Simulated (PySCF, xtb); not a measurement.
C₃H₅FOSi, SMILES C#C[Si@H](O)CF. Other conformers were not sampled.

Harmonic wavenumbers (cm⁻¹) from GFN2-xTB run with xtb 6.7.1 at its own minimum, in rising order: 46, 103, 147, 171, 264, 284, 309, 333, 625, 628, 667, 685, 691, 716, 771, 813, 898, 1034, 1201, 1281, 1445, 2210, 2258, 2955, 2963, 3355, 3675.

Question: What does PBE0-D3(BJ)/def2-SVP run with PySCF give at its own minimum? (An estimate is asked for; the answer gives what the named calculation found.)

Answer: 60, 119, 148, 166, 196, 307, 337, 394, 605, 712, 718, 742, 759, 811, 832, 886, 927, 1103, 1238, 1314, 1454, 2166, 2253, 3053, 3117, 3472, 3936. Paired by order, the mean absolute difference is 59 cm⁻¹ and the zero-point energies are 43.6 and 45.5 kcal/mol.
